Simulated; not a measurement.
Reactions of `BC1=C(C)S1`.

Computed with an electronic-structure code on PBE0-D4/def2-TZVP structures; ΔE is electronic, products minus reactants. CBS: MP2 limit from def2 TZ/QZ plus the TZ coupled-cluster correction, frozen cores. This one scheme is used for every species, atoms too. No spin–orbit coupling; open shells (•) take unrestricted orbitals. Spin–orbit coupling would lower the free atoms: a little for B, C, S. Bonds to Ge are less sure, by a few kJ/mol each and by 10 to 20 or more in all where they break to atoms, as the def2 sets lack core-valence functions. Scalar relativity is left out up to krypton. One conformer a species, not always the lowest. Close contacts that the SMILES don't draw, and that count in the energies: H···Al 2.02 Å in `B[NH][Al]([F])[SH]`.

(1) Order these by ΔE at CCSD(T)/CBS, lowest first. (Estimate.)
A. `BC1=C(C)S1` + `C[NH][GeH3]` → `B[N](C)[GeH3]` + `CC1=CS1`
B. `BC1=C(C)S1` + NH₃ → `CC1=C(N)S1` + BH₃
C. `BC1=C(C)S1` + H₂ → `CC1=CS1` + BH₃
D. `BC1=C(C)S1` + `NC(F)S` → `BNC(F)S` + `CC1=CS1`
E. `BC1=C(C)S1` + `CC(N)F` → `BCC(N)F` + `CC1=CS1`
F. `BC1=C(C)S1` → B• + 3 C• + 5 H• + S•
G. `BC1=C(C)S1` + `[NH2][Al]([F])[SH]` → `B[NH][Al]([F])[SH]` + `CC1=CS1`
H. `BC1=C(C)S1` + `COC(O)S` → `BSC(O)OC` + `CC1=CS1`

Largest T1 diagnostic: 0.018, for `BC1=C(C)S1`.

Answers

(1) A (-20.7 kcal/mol), D (-15.9 kcal/mol), G (-12.4 kcal/mol), H (-9.2 kcal/mol), C (+14.0 kcal/mol), E (+17.2 kcal/mol), B (+29.4 kcal/mol), F (+932.4 kcal/mol).

Wall times of runs on species here: PBE0-D4/def2-TZVP vibrational analysis (11 runs), 0.15 s to 3.8 min each. They ran on 2 to 4 threads of various AMD EPYC, Arm Neoverse and Intel Xeon processors (where recorded), plus one NVIDIA H100 GPU for one of the runs. Some shared hosts and GPUs; development build.
